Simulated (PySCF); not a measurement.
C4H10Zn, triplet, geometry from GFN2-xTB (such geometries of metal compounds can be far from the true shape) (a higher spin typed on purpose: for a closed-shell molecule this is an excited state). Base run: DF-PBE0/def2-SV(P) run with PySCF.

PySCF was given this input:
```python
from pyscf import gto, scf, dft

mol = gto.M(
    atom='''
Zn   -0.37528979    0.18243967    0.99339466
C     1.69930461   -0.68589563   -0.02525953
C     1.52989648   -2.16325062   -0.19280947
H     2.43563050   -0.40861454    0.72142499
H     1.83102170   -0.14668714   -0.95367365
H     0.73111761   -2.39310900   -0.89637408
H     1.31002125   -2.64887367    0.75799703
H     2.44888771   -2.61766265   -0.58457780
C    -1.18070437    0.43394040   -1.32714972
C    -0.78886695    1.80282015   -1.78750946
H    -2.24946250    0.30148551   -1.19762412
H    -0.73181495   -0.36987472   -1.89486316
H     0.29386078    1.91129168   -1.83095053
H    -1.19244613    2.57397888   -1.13126329
H    -1.17590079    1.99918975   -2.79556629
''',
    basis='def2-sv(p)',
    spin=2,
    verbose=3,
)

mf = dft.UKS(mol)
mf.xc = 'pbe0'
mf = mf.density_fit(auxbasis='def2-universal-jkfit')
mf.kernel()
mf.analyze()
```

Each row names what was changed in the base input (with any setting that the change needs).

| change | basis functions | E (Eh) | HOMO (eV) | dipole (D) |
|---|---|---|---|---|
| base | 100 | -1936.87273 | -4.54 | 1.08 |
| basis = cc-pVDZ-DK; relativity = none (without mf = mf.density_fit(auxbasis='def2-universal-jkfit')) | 149 | -1928.18785 | -4.64 | 1.65 |
| basis = ANO-RCC-VDZP; relativity = none (without mf = mf.density_fit(auxbasis='def2-universal-jkfit')) | 140 | -1928.21207 | -4.63 | 1.51 |
| basis = x2c-SVPall; relativity = none (without mf = mf.density_fit(auxbasis='def2-universal-jkfit')) | 142 | -1931.08538 | -4.61 | 1.37 |
| basis = x2c-SVPall; relativity = spin-free X2C (without mf = mf.density_fit(auxbasis='def2-universal-jkfit')) | 142 | -1953.40714 | -4.67 | 1.40 |
| basis = ANO-RCC-VDZP; relativity = spin-free X2C; nucleus = Gaussian (with nucmod='G'; without mf = mf.density_fit(auxbasis='def2-universal-jkfit')) | 140 | -1953.88935 | -4.65 | 1.48 |
| basis = x2c-SVPall; relativity = spin-free X2C; nucleus = Gaussian (with nucmod='G'; without mf = mf.density_fit(auxbasis='def2-universal-jkfit')) | 142 | -1953.40000 | -4.67 | 1.40 |
| basis = cc-pVDZ-DK; relativity = spin-free X2C; nucleus = Gaussian (with nucmod='G'; without mf = mf.density_fit(auxbasis='def2-universal-jkfit')) | 149 | -1953.85272 | -4.71 | 1.67 |
| basis = ANO-RCC-VDZP; relativity = spin-free X2C (without mf = mf.density_fit(auxbasis='def2-universal-jkfit')) | 140 | -1953.89824 | -4.65 | 1.48 |
| basis = cc-pVDZ-DK; relativity = spin-free X2C (without mf = mf.density_fit(auxbasis='def2-universal-jkfit')) | 149 | -1953.86161 | -4.71 | 1.67 |

Total energies compare only within one method and basis.

Open shells are given as the SCF converged; they aren't shown to be the lowest states, and a large step between rows can be another state.

Basis sets contracted for a relativistic Hamiltonian are a mismatch without it, so the rows without relativity aren't non-relativistic limits. No row has spin-orbit coupling; sets with core potentials leave out the core electrons.
